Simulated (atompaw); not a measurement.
**Scattering properties, PAW (atompaw) potential for Rh**

```
Element                 : Rh (Z = 45)
Generator               : atompaw 4.2.0.5
Type                    : PAW
Functional              : PBEsol
Relativity              : non-relativistic
Frozen core             : [Kr]
Valence charge          : 9
Reference configuration : 4d8 5s0.5 5p0 (charge +0.5)
Partial waves           : 5s (bound): rc 3.00 bohr; 5s channel at 0.05 Ry: rc 3.00 bohr; 5p (bound, empty): rc 3.00 bohr; 5p channel at 1.55 Ry: rc 3.00 bohr; 4d (bound): rc 3.00 bohr; 4d channel at 0.65 Ry: rc 3.00 bohr
Local potential         : bessel scheme, radius 2.90 bohr
Core correction         : smooth core density matched at 2.90 bohr
Augmentation charge     : sinc compensation charge, radius 2.75 bohr; PAW radius 3.00 bohr; waves and projectors: modrrkj vanderbiltortho
```

The phase is arctan(r·u′/u) with u = r·R(r), unwrapped; energies in Ry, scanned from -3 to 5 Ry. A pole is an energy at which the radial function vanishes at the test radius. The pseudo phase is shifted by a multiple of π to meet the all-electron one at the reference energy, and phase errors are pseudo minus all-electron; the curves can meet again beyond the range given. Levels narrower than the energy grid can be missing from the lists of poles.

**Question.** For each channel, where are the poles, and over which energies does the pseudopotential scatter like the atom?

**Answer.**

```
channel  radius (bohr)  reference energy (Ry)  poles, all-electron  poles, pseudo  unbroken range about the reference energy with phases within 0.05 rad  phase error 1 Ry above the reference energy (rad)
      s           3.01                  -0.51                 0.89     0.89, 3.66                                                              below 2.4                                             -0.000
      p           3.01                  -0.24                 1.77     1.77, 3.30                                                              below 2.8                                             -0.001
      d           3.01                  -0.73          -0.58, 3.56    -0.61, 3.97                                                            -0.7 to 0.0                                             -0.073
```

Phases in the p channel:

```json
{"E (Ry)": "-3.00", "all-electron": "1.362", "pseudo": "1.357"}
{"E (Ry)": "-2.76", "all-electron": "1.350", "pseudo": "1.346"}
{"E (Ry)": "-2.52", "all-electron": "1.336", "pseudo": "1.333"}
{"E (Ry)": "-2.28", "all-electron": "1.320", "pseudo": "1.317"}
{"E (Ry)": "-2.04", "all-electron": "1.301", "pseudo": "1.299"}
{"E (Ry)": "-1.80", "all-electron": "1.277", "pseudo": "1.275"}
{"E (Ry)": "-1.56", "all-electron": "1.247", "pseudo": "1.245"}
{"E (Ry)": "-1.32", "all-electron": "1.207", "pseudo": "1.206"}
{"E (Ry)": "-1.08", "all-electron": "1.151", "pseudo": "1.150"}
{"E (Ry)": "-0.84", "all-electron": "1.066", "pseudo": "1.065"}
{"E (Ry)": "-0.60", "all-electron": "0.926", "pseudo": "0.926"}
{"E (Ry)": "-0.36", "all-electron": "0.662", "pseudo": "0.662"}
{"E (Ry)": "-0.12", "all-electron": "0.133", "pseudo": "0.132"}
{"E (Ry)": "0.12", "all-electron": "-0.574", "pseudo": "-0.576"}
{"E (Ry)": "0.36", "all-electron": "-1.020", "pseudo": "-1.022"}
{"E (Ry)": "0.60", "all-electron": "-1.242", "pseudo": "-1.243"}
{"E (Ry)": "0.84", "all-electron": "-1.365", "pseudo": "-1.366"}
{"E (Ry)": "1.08", "all-electron": "-1.444", "pseudo": "-1.444"}
{"E (Ry)": "1.32", "all-electron": "-1.499", "pseudo": "-1.499"}
{"E (Ry)": "1.56", "all-electron": "-1.541", "pseudo": "-1.541"}
{"E (Ry)": "1.80", "all-electron": "-1.575", "pseudo": "-1.575"}
{"E (Ry)": "2.04", "all-electron": "-1.605", "pseudo": "-1.606"}
{"E (Ry)": "2.28", "all-electron": "-1.633", "pseudo": "-1.637"}
{"E (Ry)": "2.52", "all-electron": "-1.660", "pseudo": "-1.672"}
{"E (Ry)": "2.76", "all-electron": "-1.688", "pseudo": "-1.729"}
{"E (Ry)": "3.00", "all-electron": "-1.720", "pseudo": "-2.009"}
{"E (Ry)": "3.24", "all-electron": "-1.756", "pseudo": "-4.666"}
{"E (Ry)": "3.48", "all-electron": "-1.801", "pseudo": "-4.780"}
{"E (Ry)": "3.72", "all-electron": "-1.862", "pseudo": "-4.827"}
{"E (Ry)": "3.96", "all-electron": "-1.952", "pseudo": "-4.864"}
{"E (Ry)": "4.20", "all-electron": "-2.103", "pseudo": "-4.901"}
{"E (Ry)": "4.44", "all-electron": "-2.395", "pseudo": "-4.943"}
{"E (Ry)": "4.68", "all-electron": "-2.990", "pseudo": "-4.994"}
{"E (Ry)": "4.92", "all-electron": "-3.711", "pseudo": "-5.062"}
```

The atompaw run behind this took 0.91 s on one thread (processor not recorded).
